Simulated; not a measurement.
Consider the ligand exchange at the Si–N bond: `C=N[SiH](N)Cl` + `N[SiH](N)F` → `N[Si@H](F)N[Si@@H](N)Cl` + `C=N`.

Computed with an electronic-structure code on PBE0-D4/def2-TZVP structures; ΔE is electronic, products minus reactants. CCSD(T)/CBS adds triple-zeta CCSD(T) − MP2 to the extrapolated MP2 energy (def2 sets, frozen cores). This one scheme is used for every species. Functionals use def2-TZVPP. B3LYP here is the variant with VWN-RPA as its local correlation; programs differ in this. One conformer a species, not always the lowest.

`C=N[SiH](N)Cl`:

Cartesian coordinates in Å:
```
C 0.389 -1.728 0.956
N 0.505 -1.011 -0.068
Si -0.491 0.311 -0.566
N 0.359 1.767 -0.763
Cl -1.957 0.695 0.840
H 1.101 -2.540 1.147
H -0.403 -1.596 1.708
H -1.121 -0.106 -1.833
H 1.092 1.841 -1.450
H 0.525 2.367 0.029
```

`N[SiH](N)F`:

Z-matrix (Å, degrees):
```
Si
N 1 1.694
F 1 1.604 2 116.3
N 1 1.699 2 107.9 3 116.0
H 1 1.482 2 106.1 3 -115.6
H 2 1.006 1 121.4 3 85.7
H 2 1.007 1 121.8 3 -68.8
H 4 1.006 1 121.0 2 -157.4
H 4 1.006 1 121.2 2 50.4
```

`N[Si@H](F)N[Si@@H](N)Cl`:

Cartesian coordinates in Å:
```
N 1.907 1.900 0.612
Si 0.506 1.228 -0.082
F -0.634 2.325 0.163
N 0.183 -0.252 0.716
Si -0.637 -1.632 0.126
N -1.911 -1.114 -0.866
Cl 0.514 -2.845 -1.085
H 2.080 2.889 0.538
H 2.766 1.376 0.639
H 0.495 0.982 -1.538
H 0.507 -0.307 1.673
H -0.959 -2.473 1.302
H -2.257 -1.672 -1.627
H -2.559 -0.405 -0.569
```

`C=N`:

Cartesian coordinates in Å:
```
C -0.211 0.010 0.328
N 0.051 -0.436 -0.822
H 0.356 0.797 0.840
H -1.062 -0.405 0.872
H 0.866 0.034 -1.218
```

```tsv
level	ΔE (kcal/mol)	difference from CCSD(T)/CBS
PBE-D4	-4.8	1.1
PBE0-D4	-5.4	0.5
B3LYP-D4	-5.3	0.6
ωB97X-V	-5.6	0.3
ωB97M-V	-5.6	0.3
B2PLYP	-4.6	1.3
PBE	-3.9	2.0
PBE0	-4.5	1.4
HF/def2-TZVPP	-5.0	0.9
SCS-MP2/def2-TZVPP	-5.8	0.1
CCSD/def2-TZVPP	-6.5	-0.6
CCSD(T)/def2-TZVPP	-6.5	-0.6
MP2/def2-QZVPP	-5.3	0.6
SCS-MP2/def2-QZVPP	-5.5	0.4
HF/CBS(def2)	-5.0	0.9
CCSD/CBS(def2)	-5.8	0.1
CCSD(T)/CBS	-5.9	0
```

Largest T1 diagnostic among the species: 0.012.

The D4 term adds −1.4 kcal/mol with B3LYP and −0.9 kcal/mol with PBE0; it sums over pairs of atoms, weighted by their polarisabilities, and B3LYP, whose exchange is more repulsive, gets the larger term.

CCSD(T)/CBS has its own doubt, a few kJ/mol and more with outer-core shells, so smaller differences from it don't rank the levels.

Wall-clock times of runs on species here (5 to 14 atoms): PBE-D4/def2-TZVPP single point (4 runs), 1.2 to 12 s each on 2 to 4 threads, plus one NVIDIA H100 GPU for one of the runs; wB97X-V/def2-TZVPP single point (4 runs), 3 to 11 s each on 2 to 4 threads, plus one NVIDIA H100 GPU for one of the runs; CCSD(T)/def2-QZVPP single point, 21 s on 2 threads; PBE0-D4/def2-TZVP vibrational analysis (3 runs), 11 s to 2.2 min each on 2 to 4 threads. They ran on AMD EPYC 7R13 or Arm Neoverse V2 (where recorded). Some hosts and some GPUs were shared, so the times are rough. The program was a development build.
